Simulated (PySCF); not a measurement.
Input of a run (PBE0-D3(BJ)/def2-SVP geometry optimisation, gas phase (PySCF 2.14.0)), started from GFN2-xTB:
```
{"job": {"xc": "PBE0", "basis": "def2-SVP", "d3": "d3bj", "grid": 1, "kind": "geom"}, "charge": 1, "multiplicity": 1}
C     -0.803943    -1.160112     0.993775
S      0.066343     0.416017     0.900540
C     -1.368850     1.536878     0.546614
F     -0.851405     2.722023     0.191633
C      0.723411     0.343401    -0.857967
F     -0.303678    -0.014849    -1.657026
C      1.854936    -0.687238    -0.900690
F      2.216353    -0.971234     0.389268
H     -1.352122    -1.359344     0.076644
H     -1.482699    -1.116613     1.841430
H     -0.064487    -1.936323     1.179138
H     -1.972315     1.145590    -0.279155
H     -1.944358     1.656621     1.469371
H      1.026993     1.363494    -1.119083
H      1.509028    -1.618163    -1.363601
H      2.739195    -0.311203    -1.422301
```

Output (energies in Eh, forces in Eh/bohr):
```
step   0  E = -853.57633439  max force = 0.014439
step   1  E = -853.57887982  max force = 0.006136
step   2  E = -853.57914183  max force = 0.002080
step   3  E = -853.57919901  max force = 0.000766
step   4  E = -853.57925644  max force = 0.001845
step   5  E = -853.57930215  max force = 0.002612
step   6  E = -853.57938061  max force = 0.002147
step   7  E = -853.57943829  max force = 0.000732
step   8  E = -853.57947848  max force = 0.000785
step   9  E = -853.57950920  max force = 0.001935
step  10  E = -853.57952890  max force = 0.001846
step  11  E = -853.57954097  max force = 0.000726
step  12  E = -853.57954243  max force = 0.000235
optimisation converged
```

**Question.** Summarise the run.

**Answer.** The energy falls by 2.0 kcal/mol over 13 energy and gradient evaluations, the largest force component goes from 0.0144 to 2.3e-04 Eh/bohr, and the atoms move by 0.176 Å rms after alignment. The bond that changes most is S2–C5 (sulfonium sulfur to sp3 C–F carbon), which shortens by 0.015 Å. Bonds longer at the end by more than 0.005 Å: 8 of 15; shorter: 6. Among the angles that change most is S2–C5–H14, from 106.5° to 102.9°. Among the dihedrals that turn most is H14–C5–C7–H16, from -14° to -43°. The energy never rose by more than 1e-6 Eh on the way. The first step brought 79 % of the lowering.

**Question.** What are the final bond lengths?

**Answer.** C1–S2 1.797 Å, S2–C3 1.853 Å, C3–F4 1.334 Å, S2–C5 1.864 Å, C5–F6 1.342 Å, C5–C7 1.522 Å, C7–F8 1.361 Å, C1–H9 1.099 Å, C1–H10 1.099 Å, C1–H11 1.099 Å, C3–H12 1.101 Å, C3–H13 1.102 Å, C5–H14 1.103 Å, C7–H15 1.103 Å, C7–H16 1.102 Å. Numbering counts from 1 in the input's order; the species is `C[S@+](CF)[C@H](F)CF`.

The run used 156 basis functions and 80 SCF cycles in all.

Stationary, but not proved a minimum.

One conformer stands for the species.

Time and hardware: the PBE0-D3(BJ)/def2-SVP geometry optimisation behind this (16 atoms in its input) took 5.4 min of wall time on one thread (processor not recorded).
